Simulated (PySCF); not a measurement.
C6H6O, SMILES C1C=C(O1)CC#C. Geometry: PBE-D3(BJ)/def2-SVP. This is a generated structure with no PubChem entry under its InChIKey; it may be hypothetical. The values are those of a single conformer.

Computed equilibrium geometry at PBE-D3(BJ)/def2-SVP (PySCF confirms it by a frequency run) as Cartesian coordinates in Å (one conformer of several):
```xyz
13

C      2.8052     0.9871    -0.3279
C      1.9723     0.1288    -0.0800
C      0.9713    -0.8979     0.2164
C     -0.4363    -0.3901     0.2160
C     -1.4932    -0.2660     1.0576
C     -2.2244     0.3420    -0.1147
O     -1.0086     0.1496    -0.9286
H      3.5394     1.7484    -0.5498
H      1.0548    -1.7188    -0.5325
H      1.1695    -1.3541     1.2092
H     -1.7172    -0.4876     2.1045
H     -3.0709    -0.2295    -0.5507
H     -2.4769     1.4217    -0.0560
```
Charge 0, spin multiplicity 1.
